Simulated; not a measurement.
Question: All-electron calculation, non-relativistic Kohn-Sham, r2SCAN, spin-unpolarised, spherical densities, point nucleus; meta-GGA in the generalised Kohn-Sham scheme. Program: a radial shooting solver on a logarithmic mesh with Libxc functionals. Each species is in its NIST ground configuration. Rank Re4+, Bh4+, Tc4+, Mn4+ by Delta-SCF ionisation energy (eV), largest first.

Answer: Mn4+ 71.391, Tc4+ 56.886, Re4+ 53.679, Bh4+ 49.977.

Timing: 8 timed runs behind this took 0.06 to 0.14 s of wall time each (median 0.1 s), on one thread (processor not recorded).
